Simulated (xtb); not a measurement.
xtb was given this input:
```
$ xtb mol.xyz --gfn 1 --uhf 1 --gbsa acetonitrile --json

# file mol.xyz
4

Te    -0.02303119    -0.20998681     0.25384591
F     -1.85637227    -0.22488197    -0.59006750
F      0.03390534     1.30408449    -0.92930113
F      1.95553606     0.13405462     0.05270334
```

Question: Give the total energy at the level GFN1-xTB with GBSA(acetonitrile) in xtb 6.7.1.

Answer: -19.1564 Eh

Question: Estimate the partial charges in atom order that GFN1-xTB with GBSA(acetonitrile) returns for this input.

Answer: Te1 0.68, F2 -0.25, F3 -0.18, F4 -0.25

Question: What dipole moment does GFN1-xTB with GBSA(acetonitrile) give?

Answer: 4.35 D
